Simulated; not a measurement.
Ga(H)2(F)(MeCN) (C2H5FGaN), SMILES CC#N.[F][GaH2] (of its parts, which are bonded in the computed structure), neutral, multiplicity 1.

Geometry optimised at ωB97X-D3(BJ)/def2-SVP. The structure was generated by enumeration; whether it is a known compound was not checked.

Two levels are set side by side: PBE/def2-SVPD and CAM-B3LYP/def2-SVPD. Energy differences of separate SCF runs at the same geometry; the states with an electron removed or added have multiplicity 2 and 2. Differences are taken from unrounded values.

```csv
quantity,CAM-B3LYP
vertical ionisation energy (eV),10.11
vertical singlet–triplet gap (eV),6.60
```

Question: What does PBE give, and how far is it from CAM-B3LYP? (The exact figures need the calculation; the answer reports its results.)

Answer: 
| quantity | PBE | PBE minus CAM-B3LYP |
|---|---|---|
| vertical ionisation energy (eV) | 9.52 | -0.60 |
| vertical singlet–triplet gap (eV) | 5.63 | -0.97 |
